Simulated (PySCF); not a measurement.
C5H4N (SMILES [c]1cccnc1), doublet, geometry from GFN2-xTB.

Input for PySCF:
```python
from pyscf import gto, scf, dft

mol = gto.M(
    atom='''
N    -0.015803   -0.054138    1.345633
C     0.016158   -0.057482   -1.396115
C    -0.005650    1.080388    0.678672
C    -0.010739   -1.214501    0.702801
C     0.005227   -1.215119   -0.666583
C     0.010635    1.153084   -0.704944
H     0.028732   -0.070150   -2.476878
H    -0.010859    1.976247    1.286408
H    -0.019692   -2.106622    1.310406
H     0.018654    2.101265   -1.222354
''',
    basis='sto-3g',
    charge=0,
    spin=1,
    verbose=4,
    symmetry=True,
)

mf = dft.UKS(mol)
mf.xc = 'camb3lyp'
mf.kernel()
mf.analyze()
```

Question: What <S^2> does CAMB3LYP/STO-3G run with PySCF give?

Answer: 0.764

Question: What is the computed number of basis functions (CAMB3LYP/STO-3G)?

Answer: 34

Question: Give the HOMO energy at the level CAMB3LYP/STO-3G.

Answer: -5.98 eV

Question: What is the computed nuclear repulsion energy (CAMB3LYP/STO-3G)?

Answer: 198.6781 Eh

Question: Give the dipole moment at the level CAMB3LYP/STO-3G.

Answer: 1.73 D

These values belong to the state on which the SCF converged, which isn't shown to be the lowest.
